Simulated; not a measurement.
`CN(C)[Si]Cl` + NH₃ → `CN(C)[Si]N` + HCl at 400 K and 1 bar (ligand exchange at the Si–Cl bond).

Computed with an electronic-structure code on PBE0-D4/def2-TZVP structures; ΔE is electronic, products minus reactants. CCSD(T)/CBS is the MP2 limit (def2-TZVPP, def2-QZVPP) plus CCSD(T) − MP2 in def2-TZVPP, frozen cores. This one scheme is used for every species. One conformer a species, not always the lowest.

| species | CCSD(T)/CBS energy (Eh) | H − E (kJ/mol) | S (J/(mol·K)) |
| --- | --- | --- | --- |
| `CN(C)[Si]Cl` | -883.31525 | 253.9 | 374.3 |
| NH₃ | -56.50880 | 104.2 | 203.1 |
| `CN(C)[Si]N` | -479.42289 | 320.8 | 383.0 |
| HCl | -460.38127 | 29.6 | 195.4 |

H − E and S are ideal-gas, rigid-rotor, harmonic terms from PBE0-D4/def2-TZVP, for one conformer and one mirror image of each species. 1 Eh = 2625.50 kJ/mol, R = 8.31446 J/(mol·K).

**Question.** By hand: ΔE, ΔH, ΔS and ΔG.

**Answer.** ΔE = (-479.42289) + (-460.38127) − (-883.31525) − (-56.50880) = 0.01989 Eh = 52.2 kJ/mol. Δ(H − E) = 320.8 + 29.6 − 253.9 − 104.2 = -7.7, so ΔH = 44.5 kJ/mol. ΔS = 383.0 + 195.4 − 374.3 − 203.1 = 1.0 J/(mol·K). ΔG = 44.5 − 400 × (1.0)/1000 = 44.1 kJ/mol.

**Question.** By hand: the equilibrium constant, and the temperature at which ΔG would vanish if ΔH and ΔS stayed fixed.

**Answer.** log₁₀ K = −ΔG/(RT ln 10) = -5.8. ΔG = 0 at ΔH/ΔS = 44500 K, far beyond where these terms or the molecules hold.

The number of gas molecules stays the same, so ΔS is small and ΔH decides. A doubt of 5 kJ/mol in ΔE shifts log₁₀ K by 0.7 here. Other conformers and mirror images would add mixing entropy, several J/(mol·K) or more a flexible species. These are equilibria of isolated gas molecules and say nothing of rates. Largest T1 diagnostic: 0.013 (customary marks: 0.02 for closed shells, 0.045 for open ones).

Wall-clock times of runs on species here (2 to 13 atoms): PBE0-D4/def2-TZVPP single point (4 runs), 0.2 to 4 s each on 2 to 4 threads; PBE0-D4/def2-TZVP relaxation (4 runs), 0.65 to 41 s each on 2 to 4 threads; MP2/def2-QZVPP single point (2 runs), 31 to 35 s each on 4 threads; PBE0-D4/def2-TZVP vibrational analysis (4 runs), 1.5 s to 3.4 min each on 2 to 4 threads. They ran on AMD EPYC 7R13 or Arm Neoverse V1 (where recorded). Some hosts were shared, and the program was a development build.
